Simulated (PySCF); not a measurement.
Method: PySCF with PBE-D3(BJ)/def2-TZVP // PBE0-D4/def2-SVP. All species are isolated molecules in the gas phase. One relaxed conformer stands for a flexible species; it need not be the lowest. Excitations are Tamm–Dancoff values on a coarser integration grid. The basis has no diffuse functions, so Rydberg states are missing or too high.

Reference species (SMILES): `[Sn]([CH2]C)([CH2]C)([O]C)[O]C` (neutral, multiplicity 1).

```
Quantity                   Value
----------------------  --------
S1 oscillator strength     0.014
HOMO                    -5.64 eV
S1 excitation (TDA)      4.76 eV
```

Changed species: `C[CH2][Sn]([O]C)([O]C)[O]C` (1 of 4 OCH3 replaced by C2H5; the reference has 2 of 4 OCH3 replaced by C2H5).

Task: What does the change do to the S1 oscillator strength, HOMO and S1 excitation (TDA)?

Result: the S1 oscillator strength is nearly the same; the HOMO falls by 0.28 eV, to -5.92 eV; the S1 excitation (TDA) decreases by 0.44 eV, to 4.32 eV.
